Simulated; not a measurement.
C5H5In, charge -1, doublet, at the geometry of the source list (a state made from the parent by changing its charge; the spin is typed, not shown lowest) (all electrons, no relativity) (a gas-phase anion, which may not be bound at this level); B3LYP5/STO-3G.

The program was given this input:
Input:
```yaml
crystal:
  periodic: [false, false, false]
  atoms:
    - {symbol: In, position_ang: [1.50180000, 0.15170000, -1.54640000]}
    - {symbol: C, position_ang: [0.36990000, -1.04090000, 0.48350000]}
    - {symbol: C, position_ang: [-0.63820000, -0.90110000, -0.48390000]}
    - {symbol: C, position_ang: [-0.91920000, 0.46900000, -0.62320000]}
    - {symbol: C, position_ang: [-0.08390000, 1.17480000, 0.25720000]}
    - {symbol: C, position_ang: [0.71380000, 0.24120000, 0.94120000]}
    - {symbol: H, position_ang: [0.72700000, -1.97450000, 0.89300000]}
    - {symbol: H, position_ang: [-1.19070000, -1.70740000, -0.94410000]}
    - {symbol: H, position_ang: [-1.72360000, 0.89110000, -1.20750000]}
    - {symbol: H, position_ang: [-0.13520000, 2.23310000, 0.46670000]}
    - {symbol: H, position_ang: [1.37820000, 0.46310000, 1.76370000]}
basis:
  gaussian:
    orbitals: STO-3G
hamiltonian:
  xc: b3lyp5
total_charge: -1
magnetization: {spin_polarized: true, initial_magnetization: 1}
accuracy: high
```

It wrote (shortened):

```
Functional definition: B3LYP5
1256 factors; integrals over basis functions are off by at most 3.7e-9 eV
mean field evaluation 1: about -159875.7496 eV, gradient 1.8e1 eV
mean field evaluation 2: about -159829.4727 eV, gradient 9.0e1 eV
mean field evaluation 4: about -159877.9239 eV, gradient 1.2e1 eV
mean field evaluation 8: about -159878.9248 eV, gradient 1.4e-1 eV
mean field evaluation 16: about -159878.8651 eV, gradient 2.8e-3 eV
mean field evaluation 32: about -159878.8652 eV, gradient 2.6e-5 eV
mean field evaluation 64: about -159878.5018 eV, gradient 7.2e0 eV
mean field -159878.86521614 eV, -5875.4399269059 hartree, gradient 1.1e-8 eV, S^2 0.750967; 9 other end points of the search recorded, 0 dependent functions left out
reference -159878.86525268 eV, -5875.4399282490 hartree; 43, 42 occupied and 14, 15 virtual orbitals, 1256 factors
Total energy: -159878.86525268 eV, -5875.4399282490 hartree
```
